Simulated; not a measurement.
CH7GeNO can be A, `OC[NH][GeH3]`, or B, `NC[O][GeH3]`.

Computed with an electronic-structure code on PBE0-D4/def2-TZVP structures; ΔE is electronic, products minus reactants. CCSD(T)/CBS is the MP2 limit (def2-TZVPP, def2-QZVPP) plus CCSD(T) − MP2 in def2-TZVPP, frozen cores. DFT in def2-TZVPP. B3LYP here is the variant with VWN-RPA as its local correlation; programs differ in this. For Ge outer-core shells are correlated without core-valence functions, which leaves a few kJ/mol of doubt a bond. Scalar relativity is left out up to krypton. One conformer a species, not always the lowest.

Problem. Which is lower in electronic energy at CCSD(T)/CBS, and by how much? (An estimate is asked.)

Solution. The calculation gave: B, by 5.9 kcal/mol.

Problem. Give E(B) − E(A) in kcal/mol with B2PLYP, r2SCAN-D4, B3LYP, MP2/def2-TZVPP, B3LYP-D4, ωB97M-V, PBE-D4. (Best estimate.)

Solution. The program gave: B2PLYP -7.3, r2SCAN-D4 -7.1, B3LYP -7.5, MP2/def2-TZVPP -6.2, B3LYP-D4 -6.9, ωB97M-V -6.4, PBE-D4 -6.5. None reverses the order clearly.

Largest T1 diagnostic: 0.012.

In def2-TZVPP, CCSD(T) changes the Hartree–Fock value by +1.7 kcal/mol (the triples alone add +0.0 kcal/mol) and MP2 changes it by +1.8 kcal/mol.

Wall times of runs on species here (11 atoms): PBE-D4/def2-TZVPP single point (2 runs), 1.9 to 2.5 s each; CCSD(T)/def2-TZVPP single point (2 runs), 2.2 to 3.1 min each. They ran on 4 threads of Arm Neoverse V1 or Arm Neoverse V2. The hosts were shared, and the program was a development build.
